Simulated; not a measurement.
A set of 12 reactions (ligand exchange), with CCSD(T)/CBS values in kJ/mol:

| reaction | ΔE |
| --- | --- |
| `O[SiH](O)N[SiH](F)F` + `O[SiH2]S` → `O[SiH2]S[SiH](O)O` + `N[SiH](F)F` | 2.0 |
| `NB(F)Cl` + HCl → `NB(Cl)Cl` + H–F | 47.6 |
| `[F][InH][Cl]` + `C[SeH]` → `C[Se][InH][Cl]` + H–F | -59.1 |
| `[Cl][Ge]([Cl])([Cl])[Br]` + HI → `[Cl][Ge]([Cl])([Cl])[I]` + HBr | -6.5 |
| `P[Se][SiH2][SeH]` + CH₃SH → `CS[SiH2][SeH]` + `P[SeH]` | 6.0 |
| `C[SiH2]B(O)Cl` + NH₃ → `NB(O)Cl` + `C[SiH3]` | -127.9 |
| `C[O][Ge]([OH])([Cl])[Cl]` + H–F → `[OH][Ge]([F])([Cl])[Cl]` + CH₃OH | -10.7 |
| `[SiH3][O][Sn][O][SiH3]` + `[OH][Ga]([Cl])[Cl]` → `[SiH3][O][Ga]([Cl])[Cl]` + `[OH][Sn][O][SiH3]` | 7.2 |
| `[SiH3][SiH2][GeH3]` + CH₃SH → `CS[SiH2][SiH3]` + GeH₄ | -33.1 |
| `N[Si@H](O)O[Si@@H](N)O` + H₂S → `N[SiH](O)S` + `N[SiH](O)O` | 74.4 |
| `F[CH2][GeH2][SH]` + HBr → `F[CH2][GeH2][Br]` + H₂S | -37.2 |
| `[SiH3][O][GeH2][O][SiH3]` + `[NH2][Mg][OH]` → `[NH2][Mg][O][SiH3]` + `[OH][GeH2][O][SiH3]` | -24.2 |

Program: an electronic-structure code. Geometries: PBE0-D4/def2-TZVP. ΔE: electronic, gas phase. CCSD(T)/CBS is the MP2 limit (def2-TZVPP, def2-QZVPP) plus CCSD(T) − MP2 in def2-TZVPP, frozen cores. This one scheme is used for every species. Functionals use def2-TZVPP. B3LYP here is the variant with VWN-RPA as its local correlation; programs differ in this. def2 core potentials past Kr. For Br, Ga, Ge, I, In, Mg, Se, Sn outer-core shells are correlated without core-valence functions, which leaves a few kJ/mol of doubt a bond. Scalar relativity is left out up to krypton. Each species was taken in one conformer, which may not be the lowest.

(1) Give the mean, mean absolute and largest difference (level minus CCSD(T)/CBS, kJ/mol) for: PBE-D4, PBE0-D4, B3LYP-D4, ωB97M-V, PBE, PBE0, B3LYP, HF/def2-TZVPP, MP2/def2-TZVPP, SCS-MP2/def2-TZVPP, CCSD(T)/def2-TZVPP, SCS-MP2/def2-QZVPP, HF/CBS(def2), CCSD/CBS(def2). (Best estimate.)

The largest T1 diagnostic in the set is 0.016, for `[OH][Sn][O][SiH3]` (customary mark 0.02).

CCSD(T)/CBS is a level of theory with its own doubt, and the functionals carry their triple-zeta basis error, so these figures describe this set and don't rank the functionals.

## Answers

(1) The program gave:
```
             level  mean  mean absolute  largest
            PBE-D4  -1.0            5.5    -15.4
           PBE0-D4  -1.3            2.9     -9.5
          B3LYP-D4   1.1            3.6      9.5
           ωB97M-V   0.2            4.1     11.9
               PBE  -1.5            7.0    -19.4
              PBE0  -1.8            4.8    -13.4
             B3LYP   0.5            7.2     20.7
     HF/def2-TZVPP   1.5           12.7    -26.6
    MP2/def2-TZVPP  -1.4            2.5     -6.4
SCS-MP2/def2-TZVPP   0.2            3.3     -8.1
CCSD(T)/def2-TZVPP   1.6            2.6      6.2
SCS-MP2/def2-QZVPP  -0.6            2.5     -7.3
      HF/CBS(def2)   1.8           13.5    -26.6
    CCSD/CBS(def2)   0.5            1.9     -4.0
```

Wall times of runs on species here (2 to 15 atoms): PBE-D4/def2-TZVPP single point (43 runs), 0.2 to 16 s each on 2 to 8 threads, plus one NVIDIA H100 GPU for 5 of the runs; B3LYP-D4/def2-TZVPP single point (43 runs), 0.25 to 24 s each on 2 to 8 threads, plus one NVIDIA H100 GPU for 5 of the runs; CCSD(T)/def2-QZVPP single point (11 runs), 0.75 to 87 s each on 2 to 4 threads, plus one NVIDIA H100 GPU for 2 of the runs; wB97M-V/def2-TZVPP single point (43 runs), 0.55 to 41 s each on 2 to 8 threads, plus one NVIDIA H100 GPU for 5 of the runs; CCSD(T)/def2-TZVPP single point (43 runs), 0.25 s to 7 min each on 2 to 8 threads, plus one NVIDIA H100 GPU for 8 of the runs; PBE0-D4/def2-TZVP vibrational analysis (34 runs), 1.2 s to 7.7 min each on 2 to 8 threads, plus one NVIDIA H100 GPU for one of the runs. They ran on various AMD EPYC, Arm Neoverse and Intel Xeon processors (where recorded). Some hosts and some GPUs were shared, and the program was a development build.
